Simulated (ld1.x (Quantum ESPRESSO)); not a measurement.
## Scattering properties, PAW potential for plutonium (Pu)

- Element: Pu
- Generator: ld1.x (Quantum ESPRESSO) 7.5
- Type: PAW
- Functional: BP86
- Relativity: scalar-relativistic
- Frozen core: [Xe] 4f14 5d10
- Valence charge: 16
- Reference configuration: 5f6 6s2 6p6 6d0 7s2 7p0
- Partial waves: 6s (bound): rcut 1.80, rcutus 2.25 bohr; 7s (bound): rcut 1.80, rcutus 2.25 bohr; 6p (bound): rcut 2.60, rcutus 3.05 bohr; 7p (bound, empty): rcut 2.60, rcutus 3.05 bohr; 6d (bound, empty): rcut 4.05, rcutus 4.45 bohr; 6d channel at 1.15 Ry: rcut 4.05, rcutus 4.45 bohr; 5f (bound): rcut 1.45, rcutus 1.65 bohr; 5f channel at 0.3 Ry: rcut 1.45, rcutus 1.65 bohr
- Local potential: all-electron potential smoothed inside 2.70 bohr (lloc = -1)
- Core correction: Bessel-smoothed model core inside 1.70 bohr
- Augmentation charge: PSQ, inside the norm-conserving radii

The phase is arctan(r·u′/u) with u = r·R(r), unwrapped; energies in Ry, scanned from -6 to 5 Ry. A pole is an energy at which the radial function vanishes at the test radius. The pseudo phase is shifted by a multiple of π to meet the all-electron one at the reference energy, and phase errors are pseudo minus all-electron; the curves can meet again beyond the range given. Levels narrower than the energy grid can be missing from the lists of poles.

```json
{"channel": "s", "radius (bohr)": "4.83", "reference energy (Ry)": "-0.29", "poles, all-electron": "0.04, 2.47", "poles, pseudo": "0.04, 2.49", "unbroken range about the reference energy with phases within 0.05 rad": "below 3.9", "phase error 1 Ry above the reference energy (rad)": "+0.001"}
{"channel": "d", "radius (bohr)": "4.83", "reference energy (Ry)": "-0.11", "poles, all-electron": "0.05, 1.85, 4.89", "poles, pseudo": "0.05, 1.82, 4.20", "unbroken range about the reference energy with phases within 0.05 rad": "below 2.4", "phase error 1 Ry above the reference energy (rad)": "-0.008"}
{"channel": "f", "radius (bohr)": "4.83", "reference energy (Ry)": "-0.15", "poles, all-electron": "1.39, 3.69", "poles, pseudo": "1.39, 3.72", "unbroken range about the reference energy with phases within 0.05 rad": "below 4.9", "phase error 1 Ry above the reference energy (rad)": "+0.000"}
```

The ghost test of this file was not conclusive. Its overlap operator is not positive definite in a basis up to 400 Ry (lowest eigenvalue s -0.01, p -0.49), so the file is unfit for use: the generalised eigenproblem breaks down once the basis is large enough, and its test numbers describe a broken file.

Phases in the d channel:

```json
{"E (Ry)": "-6.00", "all-electron": "1.486", "pseudo": "1.486"}
{"E (Ry)": "-5.48", "all-electron": "1.482", "pseudo": "1.482"}
{"E (Ry)": "-4.96", "all-electron": "1.477", "pseudo": "1.477"}
{"E (Ry)": "-4.44", "all-electron": "1.472", "pseudo": "1.472"}
{"E (Ry)": "-3.92", "all-electron": "1.466", "pseudo": "1.465"}
{"E (Ry)": "-3.40", "all-electron": "1.458", "pseudo": "1.457"}
{"E (Ry)": "-2.88", "all-electron": "1.448", "pseudo": "1.447"}
{"E (Ry)": "-2.36", "all-electron": "1.434", "pseudo": "1.434"}
{"E (Ry)": "-1.84", "all-electron": "1.415", "pseudo": "1.415"}
{"E (Ry)": "-1.32", "all-electron": "1.385", "pseudo": "1.384"}
{"E (Ry)": "-0.80", "all-electron": "1.323", "pseudo": "1.322"}
{"E (Ry)": "-0.28", "all-electron": "0.964", "pseudo": "0.961"}
{"E (Ry)": "0.24", "all-electron": "-1.754", "pseudo": "-1.757"}
{"E (Ry)": "0.76", "all-electron": "-2.914", "pseudo": "-2.936"}
{"E (Ry)": "1.28", "all-electron": "-4.537", "pseudo": "-4.538"}
{"E (Ry)": "1.80", "all-electron": "-4.702", "pseudo": "-4.708"}
{"E (Ry)": "2.32", "all-electron": "-4.799", "pseudo": "-4.830"}
{"E (Ry)": "2.84", "all-electron": "-4.984", "pseudo": "-5.641"}
{"E (Ry)": "3.36", "all-electron": "-7.165", "pseudo": "-7.699"}
{"E (Ry)": "3.88", "all-electron": "-7.717", "pseudo": "-7.818"}
{"E (Ry)": "4.40", "all-electron": "-7.808", "pseudo": "-7.874"}
{"E (Ry)": "4.92", "all-electron": "-7.856", "pseudo": "-7.927"}
```

The run behind this took 3.3 s of wall time on one thread (processor not recorded).
